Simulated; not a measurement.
Reactions of C2H7BO3, SMILES `COB(O)OC`.

Program: an electronic-structure code. Geometries: PBE0-D4/def2-TZVP. ΔE: electronic, gas phase. CBS: MP2 limit from def2 TZ/QZ plus the TZ coupled-cluster correction, frozen cores. This one scheme is used for every species, atoms too. DFT in def2-TZVPP. No spin–orbit coupling; open shells (•) take unrestricted orbitals. Spin–orbit coupling would lower the free atoms: a little for B, C, O. Bonds to Ge are less sure, by a few kJ/mol each and by 10 to 20 or more in all where they break to atoms, as the def2 sets lack core-valence functions. Scalar relativity is left out up to krypton. One conformer a species, not always the lowest.

| reaction | CCSD/CBS(def2) (kJ/mol) | MP2/CBS(def2) (kJ/mol) | PBE0-D4 (kJ/mol) | ωB97M-V (kJ/mol) |
| --- | --- | --- | --- | --- |
| `COB(O)OC` → `[CH2]` (triplet) + `COB(O)O` | 368 | 387 | 378 | 384 |
| `COB(O)OC` + H₂O → `COB(O)O` + CH₃OH | 3 | 5 | 0 | 1 |
| `COB(O)OC` + NH₃ → `COB(N)OC` + H₂O | 33 | 30 | 32 | 35 |
| `COB(O)OC` + NH₃ → `COB(N)O` + CH₃OH | 35 | 35 | 32 | 35 |
| `COB(O)OC` + `[OH][GeH]([OH])[GeH3]` → `[CH3][Ge]([OH])([OH])[GeH3]` + `COB(O)O` | -103 | -113 | -100 | -99 |
| `COB(O)OC` + H–F → `COB(F)OC` + H₂O | -17 | -14 | -16 | -18 |
| `COB(O)OC` → `COBO` + `C=O` | 229 | 234 | 237 | 229 |
| `COB(O)OC` → B• + 2 C• + 7 H• + 3 O• | 5348 | 5550 | 5426 | 5444 |
| `COB(O)OC` + `[OH][AlH][SH]` → `C[O][AlH][SH]` + `COB(O)O` | 3 | 4 | 1 | 3 |
| `COB(O)OC` + H₂S → `COB(O)S` + CH₃OH | 68 | 59 | 58 | 66 |

Q: Give the CCSD(T)/CBS values in the same order. (Best estimate.)

A: Computed: 379, 4, 32, 36, -105, -16, 228, 5425, 4, 64 kJ/mol.

Largest T1 diagnostic: 0.015, for `C=O`.

Wall times of runs on species here (2 to 14 atoms): PBE0-D4/def2-TZVPP single point (18 runs), 0.15 to 13 s each on 2 to 8 threads, plus one NVIDIA H100 GPU for one of the runs; PBE0-D4/def2-TZVP vibrational analysis (15 runs), 0.8 s to 3.6 min each on 2 to 8 threads. They ran on various AMD EPYC, Arm Neoverse and Intel Xeon processors (where recorded). Some hosts and some GPUs were shared, and the program was a development build.
